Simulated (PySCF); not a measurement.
**NQR parameters of SMILES C[S][W](=[S])(=[S])[S]C, C₂H₆S₄W**

Geometry:
| atom | x (Å) | y (Å) | z (Å) |
| --- | --- | --- | --- |
| W1 | 0.174 | 0.051 | -1.669 |
| S2 | 2.196 | 0.310 | -1.037 |
| S3 | -0.059 | 0.099 | -3.777 |
| S4 | -1.098 | 1.785 | -0.827 |
| C5 | -0.426 | 2.083 | 0.845 |
| H6 | -0.541 | 1.199 | 1.486 |
| H7 | -1.005 | 2.913 | 1.272 |
| H8 | 0.636 | 2.356 | 0.776 |
| S9 | -0.544 | -2.030 | -0.981 |
| C10 | 0.087 | -2.170 | 0.727 |
| H11 | 1.185 | -2.192 | 0.721 |
| H12 | -0.307 | -3.113 | 1.131 |
| H13 | -0.266 | -1.342 | 1.355 |

Method: field gradients with picture change at PBE0/pcSseg-1 (x2c-TZVPall-2c with s functions decontracted on W, pcSseg-1 with s functions decontracted on S), two-component X2C with spin–orbit coupling (screened-nuclear two-electron part), no solvent, finite nuclei, PBE0-D3(BJ)/def2-SVP geometry; PySCF integrals, density fitting.

Quadrupole moments (barn): 33S -0.0678.

Q: Give Vzz, the asymmetry η and eQq/h.

A: 
```csv
nucleus,atoms,Vzz (au),η,eQq/h (MHz)
33S,S2/S3,-0.835,0.70,13.31
33S,S4/S9,1.796,0.39,-28.6
```

Q: What do the heavy atoms' gradients become without picture change?

A: 
```
atoms  with picture change  without
   W1                0.785    0.954
```

Vzz in au. Without picture change the untransformed operator acts on decoupled orbitals, whose amplitude near the nucleus is too large.

Run time: a run of the PySCF calculation behind this (13 atoms in its input) took 23 min on one thread of Arm Neoverse V2, with a peak memory of 2.4 GiB. The host was shared with other jobs, which can slow a run.
